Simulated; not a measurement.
Reactions of C₂H₃Cl₂FSi (`C=C[Si](F)(Cl)Cl`).

Isolated molecules relaxed with PBE0-D4/def2-TZVP; ΔE leaves out vibrations. CCSD(T)/CBS adds triple-zeta CCSD(T) − MP2 to the extrapolated MP2 energy (def2 sets, frozen cores). This one scheme is used for every species. One conformer a species, not always the lowest.

Order these by ΔE at CCSD(T)/CBS, lowest first. (An estimate is asked.)
A. `C=C[Si](F)(Cl)Cl` + `C=CCN[SiH3]` → `C=CCN([SiH3])C=C` + `F[SiH](Cl)Cl`
B. `C=C[Si](F)(Cl)Cl` + `CC(=O)O` → `CC(=O)O[Si](F)(Cl)Cl` + `C=C`
C. `C=C[Si](F)(Cl)Cl` + `OCCO` → `C=COCCO` + `F[SiH](Cl)Cl`
D. `C=C[Si](F)(Cl)Cl` + `O[SiH2]S` → `O[SiH2]S[Si](F)(Cl)Cl` + `C=C`
E. `C=C[Si](F)(Cl)Cl` + H₂ → `F[SiH](Cl)Cl` + `C=C`
F. `C=C[Si](F)(Cl)Cl` + H₂S → `F[Si](S)(Cl)Cl` + `C=C`
G. `C=C[Si](F)(Cl)Cl` + H₂O → `O[Si](F)(Cl)Cl` + `C=C`

G (-94.3 kJ/mol), B (-74.4 kJ/mol), D (-53.5 kJ/mol), F (-43.5 kJ/mol), E (-6.2 kJ/mol), A (+40.3 kJ/mol), C (+55.4 kJ/mol).

Largest T1 diagnostic: 0.015, for `CC(=O)O`.

Wall-clock times of runs on species here: PBE0-D4/def2-TZVP vibrational analysis (11 runs), 0.15 s to 4.2 min each. They ran on 2 to 4 threads of various AMD EPYC and Intel Xeon processors (where recorded), plus one NVIDIA H100 GPU for one of the runs. Some shared hosts and GPUs; development build.
